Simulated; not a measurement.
Reactions of `FC(F)=[CH][AlH2]`.

Program: an electronic-structure code. Geometries: PBE0-D4/def2-TZVP. ΔE: electronic, gas phase. CBS: MP2 limit from def2 TZ/QZ plus the TZ coupled-cluster correction, frozen cores. This one scheme is used for every species. One conformer a species, not always the lowest.

(1) Order these by ΔE at CCSD(T)/CBS, lowest first. (Best estimate.)
A. `FC(F)=[CH][AlH2]` + `C[SiH2]BN` → `C[SiH2]B[NH][AlH2]` + `C=C(F)F`
B. `FC(F)=[CH][AlH2]` + `FC1CC1` → `F[C@H]1C[C@@H]1[AlH2]` + `C=C(F)F`
C. `FC(F)=[CH][AlH2]` + `BBO` → `BB[O][AlH2]` + `C=C(F)F`
D. `FC(F)=[CH][AlH2]` + HCl → `FC(F)=CCl` + `[AlH3]`
E. `FC(F)=[CH][AlH2]` + `C=C(F)BO` → `C=[C]([AlH2])BO` + `FC=C(F)F`
F. `FC(F)=[CH][AlH2]` + difluoromethane → `FC(F)=CC(F)F` + `[AlH3]`
G. `FC(F)=[CH][AlH2]` + dimethylamine → `C[N](C)[AlH2]` + `C=C(F)F`
H. `FC(F)=[CH][AlH2]` + `NCS` → `NC[S][AlH2]` + `C=C(F)F`

Largest T1 diagnostic: 0.014, for `BB[O][AlH2]`.

Results:

(1) C (-109.4 kJ/mol), H (-88.3 kJ/mol), G (-68.8 kJ/mol), A (-43.0 kJ/mol), B (+23.4 kJ/mol), F (+59.7 kJ/mol), E (+83.5 kJ/mol), D (+118.1 kJ/mol).

Wall times of runs on species here (2 to 14 atoms): PBE0-D4/def2-TZVP relaxation (20 runs), 0.65 to 71 s each; PBE0-D4/def2-TZVP vibrational analysis (19 runs), 1.5 s to 5.2 min each. They ran on 2 to 4 threads of various Arm Neoverse and Intel Xeon processors (where recorded). Some hosts were shared, so the times are rough. The program was a development build.
